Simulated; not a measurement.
All-electron atom: neutral astatine in [Xe] 4f13 5d10 6s2 6p6 (not the ground configuration).

Method: scalar-relativistic Kohn-Sham, LDA (Slater exchange, Perdew-Wang correlation), spin-polarised, spherical densities, point nucleus; open shells are filled with parallel spins first (spin-orbit coupling, left out, can overturn this in heavy ions); computed with a radial shooting solver on a logarithmic mesh with Libxc functionals.

Energy parts (hartree):
part                       energy
total                 -22848.6868
kinetic                26116.6814
electron-nucleus      -57227.4255
Hartree                 8659.9634
exchange-correlation    -397.9060

Orbitals (lengths in bohr, moments of r in powers of bohr; <r^-3> diverges for s and p1/2; r(90%) holds 90 % of the orbital's charge):
| orbital | occ. | eigenvalue (hartree) | <1/r> | <r^-3> | r(90%) |
|---|---|---|---|---|---|
| 1s up | 1 | -3524.033 | 107.3 | - | 0.0281 |
| 1s down | 1 | -3524.033 | 107.3 | - | 0.0281 |
| 2s up | 1 | -639.6685 | 25.23 | - | 0.100 |
| 2s down | 1 | -639.6662 | 25.23 | - | 0.100 |
| 2p up | 3 | -544.1975 | 21.85 | 34160 | 0.0961 |
| 2p down | 3 | -544.1956 | 21.85 | 34160 | 0.0961 |
| 3s up | 1 | -156.8452 | 9.337 | - | 0.244 |
| 3s down | 1 | -156.8097 | 9.339 | - | 0.244 |
| 3p up | 3 | -129.7733 | 8.368 | 8033 | 0.252 |
| 3p down | 3 | -129.7369 | 8.369 | 8035 | 0.252 |
| 3d up | 5 | -103.4236 | 7.831 | 951.7 | 0.237 |
| 3d down | 5 | -103.3948 | 7.832 | 952.0 | 0.237 |
| 4s up | 1 | -37.54476 | 4.055 | - | 0.519 |
| 4s down | 1 | -37.49080 | 4.054 | - | 0.519 |
| 4p up | 3 | -28.64668 | 3.626 | 2038 | 0.560 |
| 4p down | 3 | -28.59560 | 3.625 | 2036 | 0.560 |
| 4d up | 5 | -18.76601 | 3.274 | 216.6 | 0.600 |
| 4d down | 5 | -18.71668 | 3.272 | 216.4 | 0.600 |
| 4f up | 7 | -7.97748 | 2.915 | 46.14 | 0.645 |
| 4f down | 6 | -7.92572 | 2.913 | 46.07 | 0.646 |
| 5s up | 1 | -7.27234 | 1.773 | - | 1.10 |
| 5s down | 1 | -7.25593 | 1.771 | - | 1.10 |
| 5p up | 3 | -4.64052 | 1.532 | 432.6 | 1.26 |
| 5p down | 3 | -4.62861 | 1.530 | 431.4 | 1.26 |
| 5d up | 5 | -1.70945 | 1.215 | 33.90 | 1.60 |
| 5d down | 5 | -1.70234 | 1.213 | 33.77 | 1.60 |
| 6s up | 1 | -0.80156 | 0.6912 | - | 2.71 |
| 6s down | 1 | -0.79950 | 0.6905 | - | 2.72 |
| 6p up | 3 | -0.28954 | 0.5145 | 46.59 | 3.72 |
| 6p down | 3 | -0.28852 | 0.5138 | 46.42 | 3.72 |

The highest occupied level is 6p down at -7.851 eV. Spin moment in Bohr magnetons: 1. Summed over all electrons, <r^2> = 77.05 bohr^2, which gives a Langevin (diamagnetic) susceptibility term of -61 x 10^-6 cm^3/mol.

Cost: the calculation behind this took 0.31 s on one thread (processor not recorded).
